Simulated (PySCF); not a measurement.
Compound: C8H4N2S.
Structure used (PBE0-D3(BJ)/def2-SVP), in Å, numbered top down from 1:
```
atom  x, y, z in Å
N1    -1.8187    3.6297   -0.5211
C2    -1.5546    2.5106   -0.3811
C3    -1.1666    1.1339   -0.2091
N4    -2.1267    0.2291   -0.0806
C5    -1.7803   -1.0515    0.0812
C6    -0.4684   -1.5054    0.1240
C7     0.5647   -0.5665   -0.0104
C8     1.9900   -0.7276   -0.0083
C9     2.6356    0.4594   -0.1722
S10    1.5786    1.8207   -0.3356
C11    0.1963    0.7894   -0.1818
H12   -2.6087   -1.7597    0.1831
H13   -0.2508   -2.5669    0.2592
H14    2.4980   -1.6850    0.1094
H15    3.7128    0.6230   -0.2086
```

Level: PBE0/def2-SVPD in PySCF, non-relativistic, on one gas-phase PBE0-D3(BJ)/def2-SVP geometry that isn't relaxed in the solvent. The solvent is an IEF-PCM continuum (Bondi radii, 1.10 Å for H, scaled by 1.2). Only the electrostatic response of the medium enters.

Gas phase at PBE0/def2-SVPD: HOMO -7.32 eV, LUMO -2.28 eV, dipole 6.48 D.

Question: What does the continuum do to the energy, the frontier levels and the dipole at PBE0/def2-SVPD in cyclohexane and chloroform?

Answer: 
```
    solvent      ε  E(solvent) − E(gas) (kcal/mol)  polarisation term (kcal/mol)  distortion of the solute (kcal/mol)  HOMO (eV)  LUMO (eV)  dipole (D)
cyclohexane  2.017                           -3.25                         -3.59                                 0.34      -7.22      -2.23        7.43
 chloroform  4.711                           -5.99                         -7.16                                 1.17      -7.16      -2.21        8.25
```

The first energy column is the sum of the next two and covers electrostatics alone. From cyclohexane to chloroform the lowering changes by a factor 1.84, Onsager's factor (ε − 1)/(2ε + 1) by 1.76 and ε itself by 2.3.

Question: Which radius a makes the point-dipole formula ΔE = −[(ε − 1)/(2ε + 1)]·μ²/a³ give the value in chloroform, with the gas-phase dipole?

Answer: μ = 2.551 au and |ΔE| = 0.00954 Eh give a = 3.30 Å; the farthest nucleus lies 4.05 Å from the centroid of the nuclei, so such a sphere wouldn't even hold the nuclei. The formula assumes a rigid point dipole at the centre of a sphere.

Question: Give the dipole vector in the frame of the coordinates (D, pointing from negative to positive charge), gas and chloroform.

Answer: Gas (4.22, -4.89, 0.57), solvent (5.37, -6.21, 0.73). Its length changes by +27 % and its direction by less than 1°.

Question: How does the static polarisability (PBE0/def2-SVPD, frozen core, with the continuum's full static response) change?

Answer: 
```json
{"medium": "gas", "isotropic (au)": "120.6", "principal values (au)": "64.7, 146.6, 150.6", "⟨r²⟩ of the electrons (bohr²)": "1693.5"}
{"medium": "cyclohexane", "isotropic (au)": "139.7", "principal values (au)": "72.1, 170.7, 176.2", "⟨r²⟩ of the electrons (bohr²)": "1693.5"}
{"medium": "chloroform", "isotropic (au)": "158.0", "principal values (au)": "80.9, 192.3, 200.7", "⟨r²⟩ of the electrons (bohr²)": "1693.5"}
```

The isotropic value in chloroform is 1.31 times the gas-phase one; no cavity-field correction is applied. ⟨r²⟩ is taken about the centre of nuclear charge.

Time and hardware: 3 timed runs behind this (TDDFT PBE0/def2-SVPD; inputs of 15 atoms) took 2.2 to 2.8 min of wall time each, on one thread (processor not recorded).
